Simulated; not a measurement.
C$_{3}$H$_{7}$O$_{2}$, charge -1, singlet, at a GFN2-xTB geometry (a state made from the parent by changing its charge) (a gas-phase anion, which may not be bound at this level); the program with MP2/cc-pVDZ.

The input:
Input:
```yaml
crystal:
  periodic: [false, false, false]
  atoms:
    - {symbol: C, position_ang: [1.16148178, 1.07440931, -0.01354193]}
    - {symbol: C, position_ang: [0.58090193, -0.37898641, 0.11992827]}
    - {symbol: O, position_ang: [0.95245009, -1.03689518, 1.18436146]}
    - {symbol: C, position_ang: [-0.99023775, -0.23630440, 0.04919814]}
    - {symbol: O, position_ang: [-1.46724584, 0.33697079, -1.17264370]}
    - {symbol: H, position_ang: [0.90045085, 1.65004019, 0.87414380]}
    - {symbol: H, position_ang: [2.24706218, 1.02474447, -0.08483372]}
    - {symbol: H, position_ang: [0.76101945, 1.56673367, -0.89947361]}
    - {symbol: H, position_ang: [0.85550716, -0.89054420, -0.87139428]}
    - {symbol: H, position_ang: [-1.31548879, 0.37882895, 0.90120237]}
    - {symbol: H, position_ang: [-1.41362368, -1.24223813, 0.17707521]}
    - {symbol: H, position_ang: [-2.42943692, 0.35711934, -1.12396889]}
basis:
  gaussian:
    orbitals: cc-pVDZ
total_charge: -1
magnetization: {spin_polarized: false}
correlation: {method: mp2}
```

The log (banner, timings and long lists left out):

```
Functional definition: HF
951 factors; integrals over basis functions are off by at most 1.3e-3 eV
mean field evaluation 1: about -7271.2507 eV, gradient 3.8e1 eV
mean field evaluation 2: about -7271.4484 eV, gradient 3.8e1 eV
mean field evaluation 4: about -7274.8583 eV, gradient 4.8e0 eV
mean field evaluation 8: about -7274.9238 eV, gradient 3.1e-1 eV
mean field -7274.92411094 eV, -267.3485299564 hartree, gradient 8.3e-7 eV, S^2 0.000000; 0 other end points of the search recorded, 0 dependent functions left out
5 core orbitals not correlated
reference -7274.92411094 eV, -267.3485299564 hartree; 16, 16 occupied and 84, 84 virtual orbitals, 951 factors
second order -22.06130952 eV of doubles, -0.00000000 eV of singles
Total energy: -7296.98542046 eV, -268.1592681276 hartree
```
